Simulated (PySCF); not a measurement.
At²⁺ (astatine, charge +2) across methods

[Xe] 4f14 5d10 6s2 6p3, high-spin 4S determinant. All numbers are calculated (PySCF 2.14, the spin-free X2C one-electron Hamiltonian (Gaussian nucleus), in ANO-RCC-VTZP).

```
method   E (hartree)  mean ε 6s α (eV)  mean ε 6s β (eV)  mean ε 6p α (eV)  Σ⟨r²⟩ (bohr²)   ⟨S²⟩
   LDA     -22858.14           -38.165           -36.415           -24.218          54.41  3.751
   PBE     -22871.79           -37.953           -35.888           -24.109          54.48  3.751
r2SCAN     -22871.63           -38.833           -35.834           -24.604          54.41  3.753
   UHF  -22865.23594           -45.964           -38.783           -28.677          54.83  3.754
  PBE0     -22871.43           -40.235           -36.972           -25.462          54.44  3.751
```

Spin-orbit coupling, which splits the p, d and f shells strongly at this Z, is absent. Spin-orbit coupling is strong in this species (close to jj coupling), so the high-spin LS determinant is a model state, not a physical level.
